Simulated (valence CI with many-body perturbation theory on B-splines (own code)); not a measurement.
**Ladder of approximations for Th26+**

Calculated by configuration interaction combined with many-body perturbation theory (CI+MBPT): four valence electrons over a frozen Dirac-Fock core [Kr] 4d10 4f14, radial functions for each j: 11 s, 11 p, 9 d, 7 f, 5 g, 2 h, 1 i, with the one-electron correlation potential Σ1 (screened to all orders), the two-electron term Σ2, the three-electron term Σ3, Breit, model QED; selected single and double excitations, second order for the rest (own B-spline code, finite nucleus).

No measured spectrum was set against this ion. As an estimate, large intervals hold to a few tenths of a per cent, small ones and those within an open d or f shell to about a per cent. The list stops below the first excitations out of the core.

Each rung adds one term. CI alone is the Dirac-Coulomb CI over the frozen core; QED comes last and gives the full result, which names the levels. Energies are above (5s^2 5p1/2^2) J=0 on the same rung, in cm⁻¹.

Levels are named by their leading jj configuration (3d3/2^4 stands for four electrons in 3d with j = 3/2), which in mixed levels can hold well under half, so a name can repeat and another be missing.

| Level | CI alone | + Σ1 | + Σ2 | + Σ3 | + Breit | Full |
| --- | --- | --- | --- | --- | --- | --- |
| (5s^2 5p1/2 5p3/2) J=1 | 451535 | 456606 | 459937 | 460103 | 454914 | 455218 |
| (5s^2 5p1/2 5p3/2) J=2 | 472257 | 477360 | 480027 | 480121 | 474888 | 475189 |
| (5s^2 5p3/2^2) J=2 | 939952 | 950143 | 955772 | 955946 | 945605 | 946189 |
| (5s 5p1/2^2 5p3/2) J=2 | 947362 | 953039 | 959155 | 959344 | 957551 | 952820 |
| (5s^2 5p3/2^2) J=0 | 984975 | 995215 | 999305 | 999356 | 989097 | 989675 |
| (5s 5p1/2^2 5p3/2) J=1 | 1019870 | 1025710 | 1025000 | 1025070 | 1023210 | 1018560 |

**Question.** How does the ionisation energy move along the ladder, and which term matters most?

**Answer.** CI alone 814.19, + Σ1 817.05, + Σ2 817.84, + Σ3 817.77, + Breit 816.53, + QED 816.50 eV. The largest step is Σ1, 2.87 eV. NIST lists 830 ± 40 eV (theoretical).

The calculation behind this took 1.7 min on one thread of Arm Neoverse V1. The host was shared with other jobs.
